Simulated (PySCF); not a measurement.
**NMR parameters of Cu(py)(NH2)**

Cu(py)(NH2), C5H7CuN2, point group Cs.

Geometry:
```
atom   x (Å)   y (Å)   z (Å)
 Cu1  -0.119  -0.020  -2.145
  N2  -0.072  -0.002  -0.239
  C3   0.011   1.155   0.439
  C4   0.073   1.207   1.826
  C5   0.048   0.016   2.548
  C6  -0.041  -1.184   1.846
  C7  -0.098  -1.149   0.459
  H8   0.028   2.067  -0.162
  H9   0.140   2.175   2.327
 H10   0.097   0.023   3.639
 H11  -0.066  -2.145   2.364
 H12  -0.168  -2.069  -0.126
 N13  -0.258  -0.035  -3.957
 H14   0.233   0.749  -4.391
 H15   0.159  -0.865  -4.383
```

GIAO calculations in PySCF 2.14 on the PBE0-D3(BJ)/def2-SVP structure: isolated species, non-relativistic, equivalent atoms averaged; basis pcSseg-1 (pcSseg-2 on Cu).

(1) Give the isotropic shieldings (ppm) with B3LYP, PBE, PBE0.

(2) And the chemical shifts, against references computed in the same way?

(3) Which part of the shielding of Cu1 depends on the functional?

(4) What couplings does PBE/pcJ-1 (pcSseg-1 on Cu) (spin–dipole term only in couplings to heteroatoms) give?

Results:

(1) 
| atoms | environment | B3LYP | PBE | PBE0 |
| --- | --- | --- | --- | --- |
| Cu1 | Cu bonded to 2 N | 306 | -105 | 385 |
| N2 | nitrogen bonded to 2 C, Cu | -32.2 | -12.9 | -24.7 |
| N13 | nitrogen bonded to Cu, 2 H | 297.4 | 273.8 | 302.4 |
| C3/C7 | carbon bonded to C, N, H | 24.0 | 30.4 | 29.5 |
| C5 | carbon bonded to 2 C, H | 37.1 | 45.3 | 42.1 |
| C4/C6 | carbon bonded to 2 C, H | 48.0 | 50.5 | 53.7 |
| H8/H12 | hydrogen on a carbon bonded to C, N | 22.89 | 23.04 | 22.63 |
| H10 | hydrogen on a carbon bonded to 2 C | 23.83 | 24.09 | 23.53 |
| H9/H11 | hydrogen on a carbon bonded to 2 C | 24.18 | 24.24 | 23.90 |
| H14/H15 | hydrogen on a nitrogen bonded to Cu | 33.37 | 32.48 | 33.34 |
| HOMO–LUMO gap (eV) | – | 2.41 | 1.18 | 2.76 |

(2) 
```csv
atoms,"nucleus, reference",B3LYP,PBE,PBE0
N2,"$^{15}$N, NH3",295.7,277.9,290.4
N13,"$^{15}$N, NH3",-33.9,-8.8,-36.7
C3/C7,"$^{13}$C, TMS",155.2,149.6,154.9
C5,"$^{13}$C, TMS",142.1,134.7,142.3
C4/C6,"$^{13}$C, TMS",131.3,129.6,130.7
H8/H12,"$^{1}$H, TMS",8.50,8.15,8.63
H10,"$^{1}$H, TMS",7.55,7.11,7.73
H9/H11,"$^{1}$H, TMS",7.21,6.95,7.37
H14/H15,"$^{1}$H, TMS",-1.99,-1.28,-2.07
```

(3) Diamagnetic: B3LYP 2407, PBE 2406, PBE0 2407 ppm; paramagnetic: B3LYP -2101, PBE -2512, PBE0 -2022 ppm. The diamagnetic part, set mainly by inner electrons, hardly moves; the paramagnetic part goes with low-lying magnetically allowed excitations and carries the spread.

(4) $^{1}J$(C3,H8) = 176.6, $^{1}J$(C4,H9) = 159.6, $^{1}J$(C5,H10) = 158.3, $^{1}J$(C3,C4) = 55.1, $^{1}J$(C4,C5) = 52.9, $^{1}J$(N13,H14) = -52.5, $^{1}J$(N2,C3) = -3.4, $^{2}J$(N2,H8) = -8.1, $^{2}J$(H14,H15) = -7.7, $^{2}J$(C4,H8) = 7.1, $^{2}J$(C3,H9) = 4.9, $^{2}J$(C3,C7) = -3.0, $^{2}J$(N2,N13) = 2.5, $^{3}J$(C3,C6) = 10.9 Hz (averaged over equivalent pairs; isotopes $^{13}$C, $^{1}$H, $^{15}$N).

Experimental scales use liquid or dissolved standards, which lie at an offset from isolated NH3 (liquid NH3: subtract about 20 ppm). Unscaled 15N shifts of sp2 nitrogen come out 20 to 40 ppm too high even then.

Wall times with 15 atoms in the input: B3LYP/pcSseg-1 Cu:pcSseg-2 NMR shielding, 45 s; PBE0/pcSseg-1 Cu:pcSseg-2 NMR shielding, 67 s; PBE/pcSseg-1 Cu:pcSseg-2 NMR shielding, 76 s; PBE/pcJ-1 Cu:pcSseg-1 indirect spin-spin coupling, 1.8 min. They ran on one thread of Arm Neoverse V1. The times give a sense of scale, and aren't a controlled comparison. The hosts were shared with other jobs.
